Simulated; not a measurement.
The numbers below are computed, except where a source is named.
Q: The hassium ion Hs+, configuration [Rn] 5f14 6d5 7s2. Level of theory: scalar-relativistic Kohn-Sham, SCAN, spin-unpolarised, spherical densities, finite nucleus; meta-GGA in the generalised Kohn-Sham scheme; Fermi nuclear charge, rms radius 5.97 fm (estimated from 0.836 A^(1/3) + 0.57 fm) (a radial shooting solver on a logarithmic mesh with Libxc functionals). Some entries of the table are withheld. Estimate them.

orbital,occ.,eigenvalue (eV),<r> (bohr),r(max) (bohr)
1s,2,-174304.0,0.01051,0.005801
2s,2,-34905.50,0.04406,0.03680
2p,6,-26890.81,0.04358,0.03346
3s,2,-9279.392,0.1146,0.1059
3p,6,-7123.438,0.1231,0.1132
3d,10,-5706.092,0.1133,0.09365
4s,2,-2606.471,(1),0.2348
4p,6,-1906.519,0.2717,0.2594
4d,10,-1364.147,(2),0.2621
4f,14,(3),0.2680,0.2222
5s,2,-654.0609,(4),0.4709
5p,6,-425.0831,0.5596,0.5352
5d,10,-231.0048,0.6353,0.5898
6s,2,-113.6918,(5),0.9565
6p,6,-57.0050,1.299,1.162
5f,14,-53.1799,0.7999,0.6679
7s,2,-16.2015,2.577,(6)
6d,5,-14.4677,1.947,1.572

A: 
(1) 4s <r> (bohr): 0.2448
(2) 4d <r> (bohr): 0.2807
(3) 4f eigenvalue (eV): -846.4668
(4) 5s <r> (bohr): 0.4884
(5) 6s <r> (bohr): 1.030
(6) 7s r(max) (bohr): 2.267

Run time: the run behind this took 0.29 s of wall time on one thread (processor not recorded).
